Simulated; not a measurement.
Calculated with an electronic-structure code (gas phase, PBE0-D4/def2-TZVP geometries, no zero-point term in ΔE). CCSD(T)/CBS is the MP2 limit (def2-TZVPP, def2-QZVPP) plus CCSD(T) − MP2 in def2-TZVPP, frozen cores. This one scheme is used for every species. DFT in def2-TZVPP. B3LYP here is the variant with VWN-RPA as its local correlation; programs differ in this. For Ge outer-core shells are correlated without core-valence functions, which leaves a few kJ/mol of doubt a bond. Scalar relativity is left out up to krypton. Each species was taken in one conformer, which may not be the lowest.

Consider the substitution at a C–C bond: `S=C[CH2][GeH3]` + CH₃NH₂ → `CN[CH2][GeH3]` + `C=S`.

```
             level  ΔE (kJ/mol)  difference from CCSD(T)/CBS
            PBE-D4         72.6                          6.2
         r2SCAN-D4         75.1                          8.7
           PBE0-D4         72.4                          6.0
          B3LYP-D4         69.3                          2.9
           ωB97X-V         64.5                         -1.9
           ωB97M-V         66.1                         -0.3
            B2PLYP         68.3                          1.9
               PBE         71.7                          5.3
            r2SCAN         75.1                          8.7
              PBE0         71.5                          5.1
             B3LYP         67.5                          1.1
     HF/def2-TZVPP         63.5                         -2.9
    MP2/def2-TZVPP         71.3                          4.9
SCS-MP2/def2-TZVPP         65.6                         -0.8
   CCSD/def2-TZVPP         62.0                         -4.4
CCSD(T)/def2-TZVPP         63.3                         -3.1
     HF/def2-QZVPP         63.8                         -2.6
    MP2/def2-QZVPP         73.2                          6.8
SCS-MP2/def2-QZVPP         67.4                          1.0
      HF/CBS(def2)         63.8                         -2.6
     MP2/CBS(def2)         74.4                          8.0
    CCSD/CBS(def2)         65.0                         -1.4
       CCSD(T)/CBS         66.4                            0
```

Largest T1 diagnostic among the species: 0.016.

CCSD(T)/CBS has its own doubt, a few kJ/mol and more with outer-core shells, so smaller differences from it don't rank the levels.

Wall times of runs on species here (4 to 13 atoms): PBE-D4/def2-TZVPP single point (4 runs), 0.7 to 4 s each; B97M-V/def2-TZVPP single point (3 runs), 2.3 to 5.5 s each; r2SCAN-D4/def2-TZVPP single point (4 runs), 1.4 to 8 s each; PBE0-D4/def2-TZVP relaxation (4 runs), 3.9 to 41 s each; PBE0-D4/def2-TZVP vibrational analysis (3 runs), 12 s to 2 min each; CCSD(T)/def2-TZVPP single point (4 runs), 1.8 s to 5.4 min each. They ran on 2 to 4 threads of Arm Neoverse N1 or Arm Neoverse V1 (where recorded). Some hosts were shared, and the program was a development build.
